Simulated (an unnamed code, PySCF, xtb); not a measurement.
Gas-phase reaction R1 + R2 + R3 → P1, each structure at its B3LYP-D3(BJ)/def2-SVP stationary point, reached from a drawn start (curvature not checked).
R1: H6O7Si2 (SMILES O[Si](O)(O)O[Si](O)(O)O), charge 0, multiplicity 1.
P1, FH9O8Si2 (SMILES F.O.O[Si](O)(O)O[Si](O)(O)O) (charge 0, multiplicity 1):
```xyz
20

O      2.8104    -0.8711    -0.0307
Si     1.1962    -1.0356     0.2036
O      0.6944    -2.5180    -0.2758
O      0.9014    -0.6678     1.7981
O      0.3301     0.1310    -0.6266
Si    -1.3189     0.2054    -0.9784
O     -1.5167     0.8953    -2.4536
O     -1.7296    -1.4244    -1.0121
O     -2.1490     1.0233     0.1341
H      3.1900    -1.3182    -0.7962
H     -0.2391    -2.5070    -0.5661
H      1.4701    -1.0948     2.4511
H     -1.2080     0.3969    -3.2187
H     -2.6443    -1.6198    -0.7708
H     -1.6258     1.3657     0.9234
F      1.2414     2.4505    -0.0130
H      0.9866     1.6195    -0.4013
O     -0.4976     1.7768     2.0030
H     -0.0364     0.9358     2.1846
H      0.1453     2.2566     1.4452
```
R2, HF (SMILES F) (charge 0, multiplicity 1, Z-matrix in Å and degrees):
```
F
H 1 0.9248
```
R3: H2O (SMILES O), charge 0, multiplicity 1.

| level | reaction energy (eV) |
|---|---|
| GFN1-xTB | -0.941 |
| GFN2-xTB | -1.152 |
| HF/cc-pV(D+d)Z | -0.758 |
| HF/cc-pV(T+d)Z | -0.357 |
| HF/cc-pV(Q+d)Z | -0.254 |
| SVWN5/def2-TZVPP | -1.693 |
| PBE/def2-TZVPP | -0.948 |
| PBE-D3(BJ)/def2-TZVPP | -1.110 |
| PBE-D4/def2-TZVPP | -1.107 |
| BLYP/def2-TZVPP | -0.732 |
| BLYP-D3(BJ)/def2-TZVPP | -1.052 |
| BLYP-D4/def2-TZVPP | -1.049 |
| r2SCAN/def2-TZVPP | -0.985 |
| r2SCAN-D3(BJ)/def2-TZVPP | -1.042 |
| r2SCAN-D4/def2-TZVPP | -1.037 |
| B3LYP/def2-TZVPP | -0.756 |
| B3LYP-D3(BJ)/def2-TZVPP | -1.018 |
| B3LYP-D4/def2-TZVPP | -1.000 |
| PBE0/def2-TZVPP | -0.856 |
| PBE0-D3(BJ)/def2-TZVPP | -1.004 |
| PBE0-D4/def2-TZVPP | -0.998 |
| M06-2X/def2-TZVPP | -0.952 |
| wB97X-V/def2-TZVPP | -0.932 |
| wB97M-V/def2-TZVPP | -0.956 |
| MP2/cc-pV(D+d)Z | -1.387 |
| MP2/cc-pV(T+d)Z | -1.014 |
| MP2/cc-pV(Q+d)Z | -0.879 |
| SCS-MP2/cc-pV(D+d)Z | -1.258 |
| SCS-MP2/cc-pV(T+d)Z | -0.866 |
| SCS-MP2/cc-pV(Q+d)Z | -0.731 |
| CCSD/cc-pV(D+d)Z | -1.245 |
| CCSD(T)/cc-pV(D+d)Z | -1.338 |

P less R. No zero-point or thermal terms. One arrangement of each flexible species, with no search for the lowest. No counterpoise correction.

Correlated levels freeze the cores.

Run with the unnamed code with Gaussian orbitals; PySCF for M06-2X and the D3/D4 terms; xtb for the GFN methods. No computed number here is a measurement.
